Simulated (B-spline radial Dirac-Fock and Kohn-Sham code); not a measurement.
Magnetic form factor of the 5f shell of Np²⁺

System: Np²⁺, [Rn] 5f5.

Input of the calculation (task.json; shells as n, l, electrons):

```json
{"items": [{
  "Z": 93,
  "q": 2,
  "cfg": [[1, 0, 2], [2, 0, 2], [2, 1, 6], [3, 0, 2], [3, 1, 6], [3, 2, 10], [4, 0, 2], [4, 1, 6], [4, 2, 10], [4, 3, 14], [5, 0, 2], [5, 1, 6], [5, 2, 10], [5, 3, 5], [6, 0, 2], [6, 1, 6]],
  "A": 237,
  "rrms": 5.7436,
  "do": ["scatter"],
  "s": [0.0, 0.05, 0.1, 0.15, 0.2, 0.25, 0.3, 0.35, 0.4, 0.45, 0.5, 0.6, 0.7, 0.8, 0.9, 1.0, 1.1, 1.2, 1.4, 1.6, 1.8, 2.0, 2.5, 3.0, 3.5, 4.0, 5.0, 6.0],
  "pz": [0, 0.1, 0.2, 0.3, 0.4, 0.5, 0.6, 0.8, 1.0, 1.2, 1.4, 1.6, 1.8, 2.0, 2.5, 3.0, 4.0, 5.0, 7.0, 10.0, 15.0, 20.0, 30.0, 40.0, 60.0, 100.0],
  "hv_scatter": [1000, 2000, 8047.8, 10000, 17479.3, 20000, 30000, 1000000]
}]}
```

Launch: `python xray_run.py task.json out`

Model: Dirac-Fock densities. Program: a radial finite-basis atomic code. ⟨j_K⟩ is the integral of the 5f radial density with the spherical Bessel function j_K(4πsr), s = sin θ/λ.

Hund's rules give S = 5/2, L = 5, J = 5/2 for 5f5, so g = 0.286, and the dipole approximation is F = ⟨j0⟩ + C₂⟨j2⟩ with C₂ = (2 − g)/g = 6.000.

| s (Å⁻¹) | ⟨j0⟩ | ⟨j2⟩ | ⟨j4⟩ | ⟨j6⟩ | F (dipole) |
| --- | --- | --- | --- | --- | --- |
| 0 | 1.0000 | 0.0000 | 0.0000 | 0.0000 | 1.0000 |
| 0.05 | 0.9545 | 0.0180 | 0.0002 | 0.0000 | 1.0622 |
| 0.1 | 0.8335 | 0.0632 | 0.0024 | 0.0001 | 1.2126 |
| 0.15 | 0.6724 | 0.1168 | 0.0096 | 0.0007 | 1.3734 |
| 0.2 | 0.5062 | 0.1625 | 0.0224 | 0.0026 | 1.4812 |
| 0.25 | 0.3573 | 0.1921 | 0.0387 | 0.0064 | 1.5099 |
| 0.3 | 0.2356 | 0.2047 | 0.0560 | 0.0121 | 1.4636 |
| 0.35 | 0.1427 | 0.2029 | 0.0717 | 0.0191 | 1.3600 |
| 0.4 | 0.0757 | 0.1907 | 0.0845 | 0.0268 | 1.2197 |
| 0.45 | 0.0304 | 0.1717 | 0.0936 | 0.0345 | 1.0609 |
| 0.5 | 0.0020 | 0.1493 | 0.0991 | 0.0416 | 0.8977 |
| 0.6 | -0.0205 | 0.1026 | 0.1001 | 0.0532 | 0.5953 |
| 0.7 | -0.0183 | 0.0624 | 0.0914 | 0.0600 | 0.3560 |
| 0.8 | -0.0073 | 0.0326 | 0.0771 | 0.0621 | 0.1883 |
| 0.9 | 0.0043 | 0.0132 | 0.0610 | 0.0602 | 0.0832 |
| 1 | 0.0130 | 0.0021 | 0.0455 | 0.0554 | 0.0258 |
| 1.1 | 0.0182 | -0.0028 | 0.0319 | 0.0488 | 0.0013 |
| 1.2 | 0.0201 | -0.0038 | 0.0209 | 0.0414 | -0.0028 |
| 1.4 | 0.0177 | -0.0003 | 0.0065 | 0.0269 | 0.0158 |
| 1.6 | 0.0120 | 0.0046 | 0.0002 | 0.0152 | 0.0396 |

Radial moments of the shell: ⟨r²⟩ = 2.549, ⟨r⁴⟩ = 14.66, ⟨r⁶⟩ = 168.3 in powers of bohr.
